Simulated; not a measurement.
Results of a calculation; reference values are marked as such.
All-electron atom: the francium ion Fr67+ in [Ar] 3d2.

Level of theory: scalar-relativistic Kohn-Sham, PBE, spin-polarised, spherical densities, finite nucleus; open shells are filled with parallel spins first (spin-orbit coupling, left out, can overturn this in heavy ions); Fermi nuclear charge, rms radius 5.6951 fm (a radial shooting solver on a logarithmic mesh with Libxc functionals).

Energy parts (eV):
total: -524210.67
kinetic: 620631.16
electron-nucleus: -1195288.84
Hartree: 56781.22
exchange-correlation: -6334.22

Orbitals (lengths in bohr, moments of r in powers of bohr; <r^-3> diverges for s and p1/2):
| orbital | occ. | eigenvalue (eV) | <r^-3> |
|---|---|---|---|
| 1s up | 1 | -106599.4 | - |
| 1s down | 1 | -106599.3 | - |
| 2s up | 1 | -23701.25 | - |
| 2s down | 1 | -23687.97 | - |
| 2p up | 3 | -20859.68 | 38100 |
| 2p down | 3 | -20848.64 | 38150 |
| 3s up | 1 | -9151.096 | - |
| 3s down | 1 | -9135.030 | - |
| 3p up | 3 | -8331.717 | 10390 |
| 3p down | 3 | -8315.803 | 10350 |
| 3d up | 2 | -7685.434 | 1242 |
| 3d down | 0 | -7664.968 | 1240 |

The highest occupied level is 3d up at -7685.4 eV. The spin density at the nucleus is -93.7 e/bohr^3 (1s -14.0, 2s -297.7, 3s 218.0). The electron density at the nucleus is 4.44e+06 e/bohr^3 (large components only).

Timing: the calculation behind this needed 0.13 s of wall time on one thread (processor not recorded).
